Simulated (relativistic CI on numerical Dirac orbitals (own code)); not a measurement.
Radial Dirac CI calculation of Th⁸⁸⁺.

Command:

```sh
python run_levels.py task.json out
```

Input:

```
atom Th  Z=90  charge=88  electrons=2
nucleus A=232  rms_radius_fm=5.7848
hamiltonian dirac-coulomb  breit=on  qed=on  c_scale=1
orbitals kli  potential=per-configuration
slater_scale 1
correlation none
mixing on
grid step=0.0125 r_max=6
scf mixing=0.4 start=bare max_iterations=150 tolerance=2e-08 node_fill=0.05
configurations
  1s2
  1s 2s
  1s 2p
  2s2
end
```

Output:

```
SCF 1: 1s2
 iter      energy (Ha)   residual   last orbital (Ha)
    1     -9155.083652   9.97e-01  -4611.88489
    2     -9155.197979   5.98e-01  -4584.42474
    3     -9155.261902   1.33e-03  -4543.37619
    4     -9155.261904   5.95e-04  -4543.42585
    5     -9155.261904   1.55e-07  -4543.46604
    6     -9155.261904   8.73e-08  -4543.46604
    7     -9155.261904   7.57e-12  -4543.46604
SCF 2: 1s 2s
 iter      energy (Ha)   residual   last orbital (Ha)
    1     -5780.528571   6.89e-01  -1191.19459
    2     -5780.588442   4.13e-01  -1182.15785
    3     -5780.619829   1.41e-03  -1168.66356
    4     -5780.619872   5.46e-04  -1168.66334
    5     -5780.619899   7.06e-07  -1168.66315
    6     -5780.619899   1.27e-07  -1168.66315
    7     -5780.619899   4.41e-11  -1168.66315
SCF 3: 1s 2p
 iter      energy (Ha)   residual   last orbital (Ha)
    1     -5679.059997   7.56e-01  -1041.37449
    2     -5679.135977   4.54e-01  -1032.36679
    3     -5679.181532   1.58e-03  -1018.92397
    4     -5679.181529   5.87e-04  -1018.92206
    5     -5679.181528   7.71e-07  -1018.92075
    6     -5679.181528   7.34e-08  -1018.92074
    7     -5679.181528   1.07e-10  -1018.92073
SCF 4: 2s2
 iter      energy (Ha)   residual   last orbital (Ha)
    1     -2365.897585   4.64e-01  -1191.19459
    2     -2365.916983   2.79e-01  -1184.60038
    3     -2365.927840   4.20e-04  -1174.73385
    4     -2365.927840   2.01e-04  -1174.74140
    5     -2365.927840   4.48e-08  -1174.74837
    6     -2365.927840   2.61e-08  -1174.74837
    7     -2365.927840   2.45e-12  -1174.74837
orbital energies (Ha): 1s -4543.4660
configuration averages (Ha): Dirac-Coulomb, Breit, QED
  1s2                          -9155.261904   11.231525   17.893728
  1s 2s                        -5780.619899    0.595695   10.705655
  1s 2p                        -5679.181528    0.715336    9.360504
  2s2                          -2365.927840    0.290036    3.443139
levels: no., configuration, term, J, E (cm-1), weight
   1 1s2                    1S   0                0.0  1.00
   2 1s 2s                  3S   1        736252678.0  1.00
   3 1s 2p                  3P*  1        737413243.3  0.67
   4 1s 2s                  1S   0        738214213.3  1.00
   5 1s 2p                  3P*  0        738221318.1  1.00
   6 1s 2p                  3P*  2        769106080.1  1.00
   7 1s 2p                  1P*  1        769612411.1  0.67
   8 2s2                    1S   0       1484518137.7  1.00
lowest total energy -9126.168186 Ha
end: converged
```

Against the reference input this run has: start potential bare, end of the grid at 6.0 bohr. The reference run ends at -9126.168186 Ha with Breit and QED terms. The change (start potential bare, end of the grid at 6.0 bohr) leaves the energy and the levels as they were.

Run time about 0.048 s of CPU on one thread of Neoverse-V1 (shared host).
